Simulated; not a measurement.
Species: Si29H30(Br)6 nanodot, groups spread as far apart as possible (charge 0, multiplicity 1).

Computed with PBE-D3(BJ)/def2-SVP. No frequencies were computed at this level.

Input:
```yaml
crystal:
  periodic: [false, false, false]
  atoms:
    - { symbol: Si, position_ang: [0.00192, 0.0, 0.0] }
    - { symbol: Si, position_ang: [-1.337489, -1.416116, 1.418495] }
    - { symbol: Si, position_ang: [-1.337484, 1.41613, -1.418486] }
    - { symbol: Si, position_ang: [1.369878, -1.351426, -1.441243] }
    - { symbol: Si, position_ang: [1.369902, 1.351412, 1.441233] }
    - { symbol: Si, position_ang: [-2.651848, -2.718683, -0.120465] }
    - { symbol: Si, position_ang: [-2.665558, -0.131184, -2.701062] }
    - { symbol: Si, position_ang: [-2.665537, 0.131211, 2.701081] }
    - { symbol: Si, position_ang: [-2.651819, 2.718711, 0.120484] }
    - { symbol: Si, position_ang: [-0.012178, -2.768089, -2.774066] }
    - { symbol: Si, position_ang: [0.055835, -2.78228, 2.804504] }
    - { symbol: Si, position_ang: [0.055844, 2.78228, -2.804505] }
    - { symbol: Si, position_ang: [-0.01213, 2.768089, 2.774066] }
    - { symbol: Si, position_ang: [2.650643, -2.640012, 0.122259] }
    - { symbol: Si, position_ang: [2.744095, 0.062142, -2.789069] }
    - { symbol: Si, position_ang: [2.744114, -0.062171, 2.78905] }
    - { symbol: Si, position_ang: [2.65067, 2.639984, -0.122277] }
    - { symbol: Si, position_ang: [-4.14212, -1.520429, -1.498386] }
    - { symbol: Si, position_ang: [-4.142094, 1.520472, 1.498415] }
    - { symbol: Si, position_ang: [-1.424136, -4.153783, -1.53386] }
    - { symbol: Si, position_ang: [-1.439831, -1.533226, -4.145553] }
    - { symbol: Si, position_ang: [-1.439786, 1.533241, 4.145563] }
    - { symbol: Si, position_ang: [-1.424082, 4.153798, 1.53387] }
    - { symbol: Si, position_ang: [1.474442, -4.130495, 1.519471] }
    - { symbol: Si, position_ang: [1.482797, -1.49575, 4.145163] }
    - { symbol: Si, position_ang: [1.482784, 1.495735, -4.145173] }
    - { symbol: Si, position_ang: [1.474474, 4.13048, -1.519482] }
    - { symbol: Si, position_ang: [4.125828, -1.463385, 1.528538] }
    - { symbol: Si, position_ang: [4.125833, 1.463342, -1.528567] }
    - { symbol: H, position_ang: [0.869145, -3.592275, -3.613626] }
    - { symbol: H, position_ang: [-0.837695, -3.627501, 3.610336] }
    - { symbol: H, position_ang: [-0.837682, 3.627509, -3.610331] }
    - { symbol: H, position_ang: [0.869208, 3.592266, 3.61362] }
    - { symbol: H, position_ang: [3.579967, -0.821588, -3.617887] }
    - { symbol: H, position_ang: [3.580001, 0.82155, 3.617862] }
    - { symbol: H, position_ang: [-4.843849, -2.434948, -2.415796] }
    - { symbol: H, position_ang: [-5.233721, -0.832437, -0.805769] }
    - { symbol: H, position_ang: [-5.233707, 0.832492, 0.805806] }
    - { symbol: H, position_ang: [-4.843807, 2.434998, 2.41583] }
    - { symbol: H, position_ang: [-2.370075, -4.841401, -2.428698] }
    - { symbol: H, position_ang: [-0.772112, -5.252332, -0.820829] }
    - { symbol: H, position_ang: [-2.379722, -2.418232, -4.85104] }
    - { symbol: H, position_ang: [-0.788959, -0.800133, -5.23228] }
    - { symbol: H, position_ang: [-2.379663, 2.418257, 4.851057] }
    - { symbol: H, position_ang: [-0.788914, 0.800141, 5.232285] }
    - { symbol: H, position_ang: [-2.370007, 4.841426, 2.428714] }
    - { symbol: H, position_ang: [-0.772051, 5.25234, 0.820834] }
    - { symbol: H, position_ang: [0.834106, -5.225496, 0.789735] }
    - { symbol: H, position_ang: [2.438696, -4.821571, 2.391405] }
    - { symbol: H, position_ang: [0.799538, -0.814468, 5.244653] }
    - { symbol: H, position_ang: [2.404779, -2.415666, 4.830834] }
    - { symbol: H, position_ang: [0.79951, 0.81446, -5.244658] }
    - { symbol: H, position_ang: [2.404771, 2.415641, -4.830851] }
    - { symbol: H, position_ang: [0.834155, 5.225487, -0.78974] }
    - { symbol: H, position_ang: [2.43873, 4.821545, -2.391422] }
    - { symbol: H, position_ang: [4.828439, -2.42101, 2.398417] }
    - { symbol: H, position_ang: [5.211466, -0.800918, 0.804671] }
    - { symbol: H, position_ang: [5.211469, 0.800864, -0.804708] }
    - { symbol: H, position_ang: [4.828448, 2.42096, -2.398451] }
    - { symbol: Br, position_ang: [-3.936793, -4.091302, 1.206673] }
    - { symbol: Br, position_ang: [3.931485, 3.918901, 1.331353] }
    - { symbol: Br, position_ang: [-3.936759, 4.091343, -1.206646] }
    - { symbol: Br, position_ang: [3.931435, -3.918943, -1.33138] }
    - { symbol: Br, position_ang: [-3.966457, 1.196248, -4.059368] }
    - { symbol: Br, position_ang: [-3.966441, -1.196206, 4.059396] }
basis:
  gaussian: { orbitals: def2-svp }
hamiltonian:
  xc: pbe
  dispersion: d3bj
relax:
  max_steps: 150
  f_tol: 0.02
scf:
  lower_state_search: "off"
```

Output:

```
Functional definition: PBE
these checks for a lower state are left out or cut short: stability, starts, cluster_reference, orbital_swaps, neighbouring_geometries, increment
9494 factors; their error is unknown
mean field evaluation 1: about -648925.8504 eV, gradient 4.3e1 eV
mean field evaluation 2: about -648921.1269 eV, gradient 5.9e1 eV
mean field evaluation 4: about -648932.8518 eV, gradient 8.9e0 eV
mean field evaluation 8: about -648933.1252 eV, gradient 1.3e0 eV
mean field evaluation 16: about -648931.9491 eV, gradient 7.4e-3 eV
mean field -648931.94911832 eV, -23847.8092682250 hartree, gradient 2.3e-6 eV, S^2 0.000000; 0 other end points of the search recorded, 0 dependent functions left out
reference -648931.94921969 eV, -23847.8092719502 hartree; 323, 323 occupied and 541, 541 virtual orbitals, 9494 factors
relax step   1: F+E_penalty+E_count = -648937.86864296 eV  Δ(F+E_penalty+E_count) = +0.000e0 eV  max|allowed force component| = 8.519e-1 eV/Å  Δτ_max = 0.0000 Å  (26 SCF iters, accepted)
these checks for a lower state are left out or cut short: stability, starts, cluster_reference, orbital_swaps, neighbouring_geometries, increment
9494 factors; their error is unknown
mean field evaluation 32: about -648933.9722 eV, gradient 9.6e-1 eV
mean field -648932.79372015 eV, -23847.8403067695 hartree, gradient 3.0e-6 eV, S^2 0.000000; 0 other end points of the search recorded, 0 dependent functions left out
reference -648932.79382191 eV, -23847.8403105093 hartree; 323, 323 occupied and 541, 541 virtual orbitals, 9494 factors
relax step   2: F+E_penalty+E_count = -648938.78555830 eV  Δ(F+E_penalty+E_count) = -9.169e-1 eV  max|allowed force component| = 4.043e-1 eV/Å  Δτ_max = 0.1938 Å  (27 SCF iters, accepted)
these checks for a lower state are left out or cut short: stability, starts, cluster_reference, orbital_swaps, neighbouring_geometries, increment
9494 factors; their error is unknown
mean field -648932.95839972 eV, -23847.8463586322 hartree, gradient 3.4e-6 eV, S^2 0.000000; 0 other end points of the search recorded, 0 dependent functions left out
reference -648932.95850131 eV, -23847.8463623655 hartree; 323, 323 occupied and 541, 541 virtual orbitals, 9494 factors
relax step   3: F+E_penalty+E_count = -648938.97938378 eV  Δ(F+E_penalty+E_count) = -1.938e-1 eV  max|allowed force component| = 1.114e-1 eV/Å  Δτ_max = 0.0818 Å  (22 SCF iters, accepted)
these checks for a lower state are left out or cut short: stability, starts, cluster_reference, orbital_swaps, neighbouring_geometries, increment
9494 factors; their error is unknown
mean field -648932.95820200 eV, -23847.8463513660 hartree, gradient 3.4e-6 eV, S^2 0.000000; 0 other end points of the search recorded, 0 dependent functions left out
reference -648932.95830356 eV, -23847.8463550983 hartree; 323, 323 occupied and 541, 541 virtual orbitals, 9494 factors
relax step   4: F+E_penalty+E_count = -648938.98942394 eV  Δ(F+E_penalty+E_count) = -1.004e-2 eV  max|allowed force component| = 3.772e-2 eV/Å  Δτ_max = 0.0148 Å  (23 SCF iters, accepted)
these checks for a lower state are left out or cut short: stability, starts, cluster_reference, orbital_swaps, neighbouring_geometries, increment
9494 factors; their error is unknown
mean field -648932.95837041 eV, -23847.8463575550 hartree, gradient 2.8e-6 eV, S^2 0.000000; 0 other end points of the search recorded, 0 dependent functions left out
reference -648932.95847195 eV, -23847.8463612866 hartree; 323, 323 occupied and 541, 541 virtual orbitals, 9494 factors
relax step   5: F+E_penalty+E_count = -648938.99308622 eV  Δ(F+E_penalty+E_count) = -3.662e-3 eV  max|allowed force component| = 1.665e-2 eV/Å  Δτ_max = 0.0208 Å  (22 SCF iters, accepted)
Total energy: -648938.99318776 eV, -23848.0681330022 hartree
Atom 0 at    -0.008374     0.000000     0.000000 Å, force     0.001635    -0.000000    -0.000000 eV/Å
Atom 1 at    -1.347354    -1.375093     1.366161 Å, force     0.001522     0.004192    -0.004545 eV/Å
Atom 2 at    -1.347349     1.375107    -1.366152 Å, force     0.001522    -0.004192     0.004545 eV/Å
Atom 3 at     1.356157    -1.337666    -1.372855 Å, force    -0.004988     0.002284     0.007567 eV/Å
Atom 4 at     1.356180     1.337652     1.372845 Å, force    -0.004988    -0.002284    -0.007567 eV/Å
Atom 5 at    -2.679663    -2.726405    -0.030241 Å, force    -0.002880    -0.005987     0.011964 eV/Å
Atom 6 at    -2.684933    -0.034471    -2.700352 Å, force    -0.008238     0.013639    -0.009961 eV/Å
Atom 7 at    -2.684913     0.034498     2.700371 Å, force    -0.008239    -0.013639     0.009961 eV/Å
Atom 8 at    -2.679634     2.726434     0.030260 Å, force    -0.002880     0.005988    -0.011964 eV/Å
Atom 9 at     0.037053    -2.737523    -2.732698 Å, force     0.016647    -0.009556    -0.010750 eV/Å
Atom 10 at    -0.001851    -2.734458     2.740979 Å, force    -0.014690    -0.005993     0.007026 eV/Å
Atom 11 at    -0.001843     2.734458    -2.740980 Å, force    -0.014690     0.005993    -0.007026 eV/Å
Atom 12 at     0.037100     2.737522     2.732698 Å, force     0.016648     0.009556     0.010750 eV/Å
Atom 13 at     2.691897    -2.675446     0.028296 Å, force     0.012317    -0.010524    -0.008675 eV/Å
Atom 14 at     2.727014     0.009010    -2.739067 Å, force     0.004911    -0.014759    -0.002818 eV/Å
Atom 15 at     2.727033    -0.009039     2.739048 Å, force     0.004912     0.014759     0.002818 eV/Å
Atom 16 at     2.691925     2.675418    -0.028315 Å, force     0.012317     0.010524     0.008675 eV/Å
Atom 17 at    -4.080061    -1.478114    -1.460199 Å, force    -0.011008    -0.001522    -0.002969 eV/Å
Atom 18 at    -4.080035     1.478157     1.460228 Å, force    -0.011008     0.001522     0.002969 eV/Å
Atom 19 at    -1.429538    -4.097687    -1.483454 Å, force    -0.002130    -0.008434    -0.005638 eV/Å
Atom 20 at    -1.436505    -1.481123    -4.081186 Å, force    -0.000826    -0.003705    -0.004798 eV/Å
Atom 21 at    -1.436461     1.481138     4.081196 Å, force    -0.000826     0.003705     0.004798 eV/Å
Atom 22 at    -1.429485     4.097702     1.483464 Å, force    -0.002130     0.008434     0.005638 eV/Å
Atom 23 at     1.464752    -4.081277     1.469452 Å, force     0.001549    -0.005548     0.004264 eV/Å
Atom 24 at     1.468107    -1.477729     4.092732 Å, force     0.004128    -0.002595     0.008151 eV/Å
Atom 25 at     1.468094     1.477714    -4.092742 Å, force     0.004128     0.002595    -0.008151 eV/Å
Atom 26 at     1.464783     4.081262    -1.469463 Å, force     0.001549     0.005548    -0.004264 eV/Å
Atom 27 at     4.097239    -1.458672     1.475676 Å, force     0.006050    -0.001853     0.003351 eV/Å
Atom 28 at     4.097244     1.458630    -1.475705 Å, force     0.006050     0.001853    -0.003351 eV/Å
Atom 29 at     0.941265    -3.585962    -3.594893 Å, force    -0.005879     0.007308     0.006528 eV/Å
Atom 30 at    -0.900719    -3.596863     3.592994 Å, force     0.006646     0.006280    -0.004738 eV/Å
Atom 31 at    -0.900706     3.596872    -3.592988 Å, force     0.006646    -0.006281     0.004738 eV/Å
Atom 32 at     0.941328     3.585952     3.594887 Å, force    -0.005879    -0.007308    -0.006528 eV/Å
Atom 33 at     3.575882    -0.894011    -3.602392 Å, force    -0.005405     0.007197     0.004528 eV/Å
Atom 34 at     3.575917     0.893973     3.602367 Å, force    -0.005405    -0.007196    -0.004528 eV/Å
Atom 35 at    -4.706877    -2.441916    -2.436490 Å, force     0.003853     0.001641     0.002212 eV/Å
Atom 36 at    -5.164430    -0.750757    -0.720025 Å, force     0.002366    -0.004007    -0.004157 eV/Å
Atom 37 at    -5.164417     0.750811     0.720062 Å, force     0.002366     0.004007     0.004157 eV/Å
Atom 38 at    -4.706835     2.441965     2.436522 Å, force     0.003853    -0.001641    -0.002212 eV/Å
Atom 39 at    -2.419593    -4.715574    -2.441301 Å, force     0.002616     0.005591     0.003673 eV/Å
Atom 40 at    -0.732185    -5.198873    -0.737653 Å, force    -0.005451     0.002467    -0.005197 eV/Å
Atom 41 at    -2.427720    -2.431158    -4.709011 Å, force     0.002987     0.003181     0.005453 eV/Å
Atom 42 at    -0.738661    -0.723754    -5.174620 Å, force    -0.005053    -0.004907     0.002007 eV/Å
Atom 43 at    -2.427662     2.431184     4.709028 Å, force     0.002987    -0.003181    -0.005453 eV/Å
Atom 44 at    -0.738617     0.723761     5.174624 Å, force    -0.005053     0.004907    -0.002007 eV/Å
Atom 45 at    -2.419526     4.715599     2.441318 Å, force     0.002616    -0.005591    -0.003673 eV/Å
Atom 46 at    -0.732126     5.198881     0.737658 Å, force    -0.005451    -0.002467     0.005197 eV/Å
Atom 47 at     0.765079    -5.180919     0.723122 Å, force     0.004656     0.002733     0.004379 eV/Å
Atom 48 at     2.461925    -4.701435     2.418240 Å, force    -0.003486     0.003863    -0.002745 eV/Å
Atom 49 at     0.753367    -0.759616     5.203128 Å, force     0.007194    -0.007174    -0.002094 eV/Å
Atom 50 at     2.440343    -2.453377     4.713693 Å, force    -0.003097     0.003851    -0.007156 eV/Å
Atom 51 at     0.753339     0.759608    -5.203132 Å, force     0.007194     0.007173     0.002094 eV/Å
Atom 52 at     2.440336     2.453352    -4.713711 Å, force    -0.003097    -0.003851     0.007156 eV/Å
Atom 53 at     0.765128     5.180911    -0.723127 Å, force     0.004656    -0.002733    -0.004379 eV/Å
Atom 54 at     2.461957     4.701409    -2.418258 Å, force    -0.003486    -0.003863     0.002745 eV/Å
Atom 55 at     4.723421    -2.456150     2.419779 Å, force    -0.004938     0.003454    -0.002099 eV/Å
Atom 56 at     5.191095    -0.742082     0.736704 Å, force    -0.002417    -0.006073     0.004903 eV/Å
Atom 57 at     5.191097     0.742028    -0.736741 Å, force    -0.002417     0.006073    -0.004903 eV/Å
Atom 58 at     4.723430     2.456101    -2.419812 Å, force    -0.004938    -0.003454     0.002099 eV/Å
Atom 59 at    -3.946324    -4.097009     1.262211 Å, force     0.003042     0.003659    -0.004955 eV/Å
Atom 60 at     3.972962     3.961852     1.345331 Å, force    -0.006387    -0.005134    -0.002428 eV/Å
Atom 61 at    -3.946290     4.097050    -1.262184 Å, force     0.003042    -0.003659     0.004955 eV/Å
Atom 62 at     3.972911    -3.961894    -1.345358 Å, force    -0.006387     0.005134     0.002428 eV/Å
Atom 63 at    -3.967394     1.252146    -4.062687 Å, force     0.005571    -0.005844     0.003527 eV/Å
Atom 64 at    -3.967379    -1.252104     4.062716 Å, force     0.005571     0.005844    -0.003527 eV/Å
Dipole moment:     0.315037    -0.000002    -0.000001 e Å
Checks for a lower state left out: stability, starts, cluster_reference, orbital_swaps, neighbouring_geometries, increment
```

Cost: very roughly 19 core-minutes.
